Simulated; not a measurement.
Breaking the Ge1–H3 bond in GeH4O (SMILES [OH][GeH3]) (multiplicity 1 held, fragments rigid). Energies count from the point at 1.542 Å.
Geometry at that point (charge 0, multiplicity 1):
```xyz
6

Ge    -0.329     0.068     0.073
O      1.357    -0.357    -0.372
H     -0.545    -0.155     1.584
H     -1.186    -0.885    -0.765
H     -0.608     1.543    -0.281
H      2.012     0.175     0.090
```

R- and RO- levels are restricted; in cc, def2 and unpolarised 6-31G sets they are followed outwards from rest. Active spaces are followed from a long bond inwards. Curves can end on different states.

Frozen-core correlation. Filled d and f shells under p-block atoms count as core.

Programs: an electronic-structure code (Gaussian orbitals).

R-PBE/cc-pVTZ gives 453.7 kJ/mol for the energy at R = 4.935 Å.

### Question
Predict the shift from PBE, with its sign, for: R-r2SCAN/cc-pVTZ, R-B3LYP/cc-pVTZ, R-wB97X-V/cc-pVTZ, R-MP2/cc-pVTZ, R-CCSD(T)/cc-pVTZ, SC-NEVPT2 on CASSCF(2,2)/cc-pVTZ, FIC-MRCISD+Q on CASSCF(2,2)/cc-pVTZ.

### Answer
R-r2SCAN/cc-pVTZ 40.3; R-B3LYP/cc-pVTZ 49.8; R-wB97X-V/cc-pVTZ 180.6; R-MP2/cc-pVTZ 43.5; R-CCSD(T)/cc-pVTZ -133.5; SC-NEVPT2 on CASSCF(2,2)/cc-pVTZ -101.2; FIC-MRCISD+Q on CASSCF(2,2)/cc-pVTZ -84.4 kJ/mol. 4 of 7 lie above PBE; the widest gap is to R-wB97X-V/cc-pVTZ. With the bond stretched this far, restricted CCSD(T) breaks down and falls below both multireference levels: its value is a failure of the method, not the bond's true energy.

Doubts at one or more of the structures used: a restricted determinant that unrestricted orbitals would lower (R-PBE/cc-pVTZ, R-r2SCAN/cc-pVTZ, R-B3LYP/cc-pVTZ, R-wB97X-V/cc-pVTZ, R-MP2/cc-pVTZ, R-CCSD(T)/cc-pVTZ); other coupled-cluster roots lie near (R-CCSD(T)/cc-pVTZ); T1 above 0.05 (R-CCSD(T)/cc-pVTZ).

The program is an electronic-structure code.
